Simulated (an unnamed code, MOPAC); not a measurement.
Species: C3H8S, charge 0, multiplicity 1. SMILES: CCCS

Atoms: C1, C2, C3, S4, H5, H6, H7, H8, H9, H10, H11, H12. Bonds: C1-C2, C1-H5, C1-H6, C1-H7, C2-C3, C2-H8, C2-H9, C3-S4, C3-H10, C3-H11, S4-H12.

Bond lengths (Å) and angles (degrees) optimised at PM3 with MOPAC; PM6 with MOPAC; HF/STO-3G with the unnamed code; HF/6-31G* with the unnamed code; PBE/6-31G* with the unnamed code; MP2/6-31G* with the unnamed code, each started from the B3LYP-D3(BJ)/def2-TZVP structure (unnamed code) of the last column. A row stands for all coordinates that are equal there; 11 of 23 kinds are shown. 6-31G* holds six Cartesian d functions. No wavenumbers were computed at HF/STO-3G, PBE/6-31G*, MP2/6-31G*, so these may be saddle points.

```csv
coordinate,PM3,PM6,HF/STO-3G,HF/6-31G*,PBE/6-31G*,MP2/6-31G*,B3LYP-D3(BJ)/def2-TZVP
C1-C2,1.513,1.528,1.542,1.529,1.535,1.527,1.528
C1-H5,1.098,1.096,1.086,1.086,1.105,1.094,1.093
C1-H6,1.097 to 1.106,1.096 to 1.105,1.086 to 1.089,1.084,1.104,1.094,1.091
C2-C3,1.517,1.523,1.547,1.527,1.531,1.524,1.523
C2-H8,1.109,1.109,1.089,1.087,1.107,1.097,1.094
C2-H9,1.108,1.110,1.088,1.084,1.105,1.095,1.092
C3-S4,1.817,1.821,1.803,1.824,1.843,1.821,1.828
S4-H12,1.308,1.349,1.331,1.327,1.361,1.342,1.344
C1-C2-C3,111.1,111.2,112.2,111.9,112.1,111.8,112.1
C2-C3-S4,114.7,110.6,114.2,114.5,114.6,114.1,114.5
C2-C1-H5,110.0 to 111.7,111.0 to 111.7,109.1 to 110.7,110.9 to 111.2,111.2,110.7 to 111.0,111.1
```

A range marks coordinates that this level makes unequal.

Mean signed difference of all 11 bond lengths from B3LYP-D3(BJ)/def2-TZVP: PM3 0.001 Å, PM6 0.007 Å, HF/STO-3G -0.003 Å, HF/6-31G* -0.006 Å, PBE/6-31G* 0.012 Å, MP2/6-31G* 0.001 Å.
